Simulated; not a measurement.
Born–Oppenheimer molecular dynamics of C₃H₉ClSi (14 atoms, charge 0, multiplicity 1). It goes on from the last frame of an earlier run, with new velocities.

Method: RKS PBE0-D4/STO-3G.

| Quantity | Value |
| --- | --- |
| ensemble | NVT, Nosé–Hoover chain |
| time step | 0.5 fs |
| steps asked | 400 |
| set temperature | 300 K |
| thermostat | time constant 100 fs, chain length 3 (defaults) |
| seed | 480296 |

First frame:

```xyz
14
Properties=species:S:1:pos:R:3
C -1.378 0.239 0.626
C 0.061 0.365 0.152
Si 1.225 -1.084 0.707
C 0.134 0.610 -1.365
Cl -0.759 2.001 -1.958
H -1.942 1.152 0.386
H -1.453 0.152 1.740
H -1.836 -0.678 0.203
H 0.506 1.223 0.692
H 2.478 -0.915 0.022
H 0.682 -2.468 0.398
H 1.378 -0.877 2.078
H 1.210 0.738 -1.712
H -0.381 -0.239 -1.957
```

(1) What does the run give?

(2) What happens to the structure?

(3) How do temperature and energy run in time?

Results:

(1) The run went to its last step.

* steps done: 400
* time covered: 200 fs
* mean temperature over the second half: 294 K
* spread of the potential energy over the second half: 5.5 meV per atom
* mean potential energy of the second half above the start: -2.5 meV per atom

The conserved energy stayed within 0.26 meV per atom of its start (net change -0.081 meV per atom), so the integration is sound. A run of 0.2 ps of so small a system gives no equilibrium averages. Limits of this set-up: minimal basis.

(2) The same pairs are bonded in the first frame and the last. Pairs count as bonded within 1.25 times the sum of covalent radii (0.12 Å more for H–H). Another seed would give other details.

(3) 
```csv
time (fs),T (K),potential energy less start (eV),conserved less start (meV/atom)
0,300,0.000,0.00
10,296,0.005,0.02
20,314,-0.026,-0.09
30,307,-0.016,0.03
40,253,0.065,-0.04
50,338,-0.070,-0.10
60,235,0.088,0.00
70,394,-0.164,-0.13
80,215,0.112,-0.11
90,335,-0.076,-0.02
100,277,0.009,-0.13
110,344,-0.097,-0.09
120,225,0.085,-0.05
130,372,-0.148,-0.24
140,280,-0.006,-0.12
150,376,-0.160,-0.21
160,398,-0.199,-0.24
170,263,0.005,-0.10
180,308,-0.072,-0.16
190,354,-0.151,-0.19
200,269,-0.027,-0.08
```

Run time: 16 min on 1 thread of Arm Neoverse V1, with other jobs on the host, peak memory 0.1 GiB.
